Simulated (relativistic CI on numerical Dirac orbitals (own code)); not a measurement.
**Level scheme of No75+**

Calculated at this level of theory: Dirac-Coulomb-Breit CI, KLI orbitals optimised for each configuration, a model potential for QED, unscaled Slater integrals (own radial code, finite nucleus).

Configurations in the expansion (outside the closed core [Ne]): 3s2.3p6.3d9, 3s2.3p5.3d10, 3s.3p6.3d10, 3s2.3p6.3d8.4s, 3s2.3p6.3d8.4p, 3s2.3p4.3d10.4s, 3s2.3p6.3d8.4d, 3s2.3p5.3d9.4s, 3s2.3p6.3d8.4f, 3s2.3p4.3d10.4p, 3s2.3p6.3d7.4s2, 3s2.3p5.3d9.4p, 3s2.3p4.3d10.4d, 3s.3p5.3d10.4s, 3s2.3p6.3d7.4s.4p, 3s2.3p5.3d9.4d. Levels of other configurations are missing.

```csv
No.,Configuration,Term,J,E (Ry),%,Next component (%),Lifetime (s)
41,3s2.3p6.3d8.4p,2F°,7/2,307.820,47,43 4D°,9.00e-14
42,3s2.3p6.3d8.4p,2P°,3/2,307.908,51,26 2D°,1.39e-14
43,3s2.3p6.3d8.4p,4G°,5/2,309.031,47,38 2F°,7.87e-14
44,3s2.3p6.3d8.4p,2D°,3/2,309.621,42,30 4F°,1.33e-14
45,3s2.3p6.3d8.4p,2P°,3/2,310.123,55,15 2D°,5.70e-14
46,3s2.3p6.3d8.4p,2P°,1/2,312.052,56,32 4D°,2.68e-14
47,3s2.3p5.3d9.4s,4F°,9/2,314.732,99,1 3s2.3p6.3d8.4p 4F°,3.25e-13
48,3s2.3p5.3d9.4s,2F°,7/2,315.273,73,26 4F°,9.38e-15
49,3s2.3p5.3d9.4s,2D°,5/2,316.157,48,40 4P°,2.46e-14
50,3s2.3p5.3d9.4s,2D°,3/2,316.312,52,31 2P°,1.99e-14
51,3s2.3p5.3d9.4s,4D°,7/2,317.869,73,24 2F°,3.16e-14
52,3s2.3p5.3d9.4s,2D°,5/2,318.355,56,23 2F°,1.14e-14
53,3s2.3p5.3d9.4s,2P°,1/2,319.282,78,11 4P°,1.16e-13
54,3s2.3p5.3d9.4s,2P°,3/2,319.288,63,26 4P°,1.23e-14
55,3s2.3p6.3d8.4d,4P,5/2,322.977,35,26 4D,1.57e-13
56,3s2.3p6.3d8.4d,4F,7/2,323.420,28,27 4D,1.37e-13
57,3s2.3p6.3d8.4d,2H,11/2,323.748,46,29 4H,9.25e-14
58,3s2.3p6.3d8.4d,2G,9/2,323.900,30,30 4G,1.10e-13
59,3s2.3p6.3d8.4d,2D,3/2,324.263,42,21 4D,1.49e-13
60,3s2.3p6.3d8.4d,2F,5/2,324.411,36,19 2D,1.33e-13
61,3s2.3p6.3d8.4d,4P,1/2,325.062,34,34 2P,1.10e-13
62,3s2.3p6.3d8.4d,2G,7/2,325.082,41,28 2F,9.27e-14
63,3s2.3p6.3d8.4d,2D,3/2,327.249,57,21 4F,1.07e-13
64,3s2.3p5.3d9.4p,4D,7/2,327.568,53,23 4F,2.41e-13
65,3s2.3p5.3d9.4p,2G,9/2,327.769,42,29 4G,2.10e-13
66,3s2.3p5.3d9.4p,2P,3/2,328.930,30,25 2D,1.23e-13
67,3s2.3p6.3d8.4p,4G°,9/2,329.015,69,25 2G°,1.09e-13
68,3s2.3p6.3d8.4p,4D°,5/2,329.052,45,36 2F°,6.49e-14
69,3s2.3p5.3d9.4p,2F,5/2,329.111,36,28 2D,1.09e-13
70,3s2.3p6.3d8.4p,4D°,3/2,329.189,47,43 2D°,1.87e-14
```

Energies count from the lowest computed level; ° marks odd parity; lifetimes are radiative, by E1, M1, E2, M2, E3 decay to levels of this space only.

The mean weight of the leading LS term, summed over parents, in these 30 levels is 50 %, and that of the leading jj configuration (from the same eigenvectors) 97 %, so jj coupling describes them better and the LS labels are nominal.

At this charge energies of transitions that change n are usually good to better than 1 %, and those within a shell (Δn = 0) to a few per cent.

LS names give the leading component of a level, which can be under half, so a name can repeat, a term be missing and a line seem to break the LS rules.

Time and hardware: the calculation behind this took 0.8 s (wall time) on one thread (processor not recorded).
